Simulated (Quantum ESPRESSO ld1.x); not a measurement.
At26+, configuration [Xe] 4f3 6s2 (not the ground configuration).

All-electron calculation, Dirac Kohn-Sham, PW91, spin-unpolarised, spherical densities, point nucleus; open shells are shared between the two j in proportion to 2j + 1. Program: ld1.x of Quantum ESPRESSO 7.5.

Energy parts (eV):
| part | energy |
|---|---|
| total | -613341 |
| kinetic | 727220 |
| electron-nucleus | -1508221 |
| Hartree | 177884 |
| exchange-correlation | -10223 |

Orbitals (lengths in bohr, moments of r in powers of bohr; <r^-3> diverges for s and p1/2):
[
 {"orbital": "1s1/2", "occ.": "2", "eigenvalue (eV)": "-96714.3", "<r^-3>": "-", "small-component weight": "1.06e-01"},
 {"orbital": "2s1/2", "occ.": "2", "eigenvalue (eV)": "-18316.1", "<r^-3>": "-", "small-component weight": "2.46e-02"},
 {"orbital": "2p1/2", "occ.": "2", "eigenvalue (eV)": "-17643.8", "<r^-3>": "-", "small-component weight": "2.47e-02"},
 {"orbital": "2p3/2", "occ.": "4", "eigenvalue (eV)": "-15046.2", "<r^-3>": "26540", "small-component weight": "2.15e-02"},
 {"orbital": "3s1/2", "occ.": "2", "eigenvalue (eV)": "-5212.98", "<r^-3>": "-", "small-component weight": "8.39e-03"},
 {"orbital": "3p1/2", "occ.": "2", "eigenvalue (eV)": "-4911.75", "<r^-3>": "-", "small-component weight": "8.33e-03"},
 {"orbital": "3p3/2", "occ.": "4", "eigenvalue (eV)": "-4322.45", "<r^-3>": "6413", "small-component weight": "7.41e-03"},
 {"orbital": "3d3/2", "occ.": "4", "eigenvalue (eV)": "-3835.98", "<r^-3>": "1126", "small-component weight": "7.27e-03"},
 {"orbital": "3d5/2", "occ.": "6", "eigenvalue (eV)": "-3712.39", "<r^-3>": "904.9", "small-component weight": "7.03e-03"},
 {"orbital": "4s1/2", "occ.": "2", "eigenvalue (eV)": "-1887.62", "<r^-3>": "-", "small-component weight": "3.23e-03"},
 {"orbital": "4p1/2", "occ.": "2", "eigenvalue (eV)": "-1755.35", "<r^-3>": "-", "small-component weight": "3.15e-03"},
 {"orbital": "4p3/2", "occ.": "4", "eigenvalue (eV)": "-1589.06", "<r^-3>": "1846", "small-component weight": "2.82e-03"},
 {"orbital": "4d3/2", "occ.": "4", "eigenvalue (eV)": "-1376.99", "<r^-3>": "310.6", "small-component weight": "2.66e-03"},
 {"orbital": "4d5/2", "occ.": "6", "eigenvalue (eV)": "-1343.93", "<r^-3>": "245.7", "small-component weight": "2.57e-03"},
 {"orbital": "4f5/2", "occ.": "1.28571", "eigenvalue (eV)": "-1078.84", "<r^-3>": "62.42", "small-component weight": "2.29e-03"},
 {"orbital": "4f7/2", "occ.": "1.71429", "eigenvalue (eV)": "-1069.75", "<r^-3>": "59.36", "small-component weight": "2.26e-03"},
 {"orbital": "5s1/2", "occ.": "2", "eigenvalue (eV)": "-877.279", "<r^-3>": "-", "small-component weight": "1.35e-03"},
 {"orbital": "5p1/2", "occ.": "2", "eigenvalue (eV)": "-819.657", "<r^-3>": "-", "small-component weight": "1.29e-03"},
 {"orbital": "5p3/2", "occ.": "4", "eigenvalue (eV)": "-764.788", "<r^-3>": "620.4", "small-component weight": "1.19e-03"},
 {"orbital": "5d3/2", "occ.": "0", "eigenvalue (eV)": "-673.329", "<r^-3>": "101.4", "small-component weight": "1.09e-03"},
 {"orbital": "5d5/2", "occ.": "0", "eigenvalue (eV)": "-662.577", "<r^-3>": "80.49", "small-component weight": "1.06e-03"},
 {"orbital": "6s1/2", "occ.": "2", "eigenvalue (eV)": "-503.895", "<r^-3>": "-", "small-component weight": "6.95e-04"},
 {"orbital": "6p1/2", "occ.": "0", "eigenvalue (eV)": "-476.158", "<r^-3>": "-", "small-component weight": "6.68e-04"},
 {"orbital": "6p3/2", "occ.": "0", "eigenvalue (eV)": "-452.281", "<r^-3>": "273.6", "small-component weight": "6.26e-04"}
]

The highest occupied level is 6s1/2 at -503.90 eV. The configuration is held as typed, so some empty levels lie below it. The density falls to 0.001 e/bohr^3 at r = 2.02 bohr. Summed over all electrons, <r^2> = 10.71 bohr^2, which gives a Langevin (diamagnetic) susceptibility term of -8.48 x 10^-6 cm^3/mol.

Timing: the calculation behind this took 1.4 s of wall time on one thread (processor not recorded).
